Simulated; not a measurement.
Results of a calculation; reference values are marked as such.
Task: Species: Pa65+. Configuration: [Ar] 3d8. Level of theory: scalar-relativistic Kohn-Sham, BLYP, spin-polarised, spherical densities, finite nucleus; open shells are filled with parallel spins first (spin-orbit coupling, left out, can overturn this in heavy ions); Fermi nuclear charge, rms radius 5.6995 fm (a radial shooting solver on a logarithmic mesh with Libxc functionals). Some entries of the table are withheld. Estimate them.

orbital,occ.,eigenvalue (eV),<r^2> (bohr^2),<r> (bohr)
1s up,1,-117337.1,0.0002700,0.01388
1s down,1,-117336.9,0.0002700,0.01388
2s up,1,-25365.18,0.004013,0.05809
2s down,1,-25354.67,0.004011,0.05807
2p up,3,-21894.38,0.003556,0.05389
2p down,3,-21885.40,0.003553,0.05387
3s up,1,(1),(2),0.1462
3s down,1,(3),(4),0.1463
3p up,3,-8329.812,(5),0.1486
3p down,3,-8317.145,(6),0.1487
3d up,5,-7529.179,0.02074,0.1338
3d down,3,-7513.492,0.02078,0.1339

Result: 
(1) 3s up eigenvalue (eV): -9313.433
(2) 3s up <r^2> (bohr^2): 0.02443
(3) 3s down eigenvalue (eV): -9300.416
(4) 3s down <r^2> (bohr^2): 0.02445
(5) 3p up <r^2> (bohr^2): 0.02557
(6) 3p down <r^2> (bohr^2): 0.02560

Time and hardware: the calculation behind this took 0.12 s of wall time on one thread (processor not recorded).
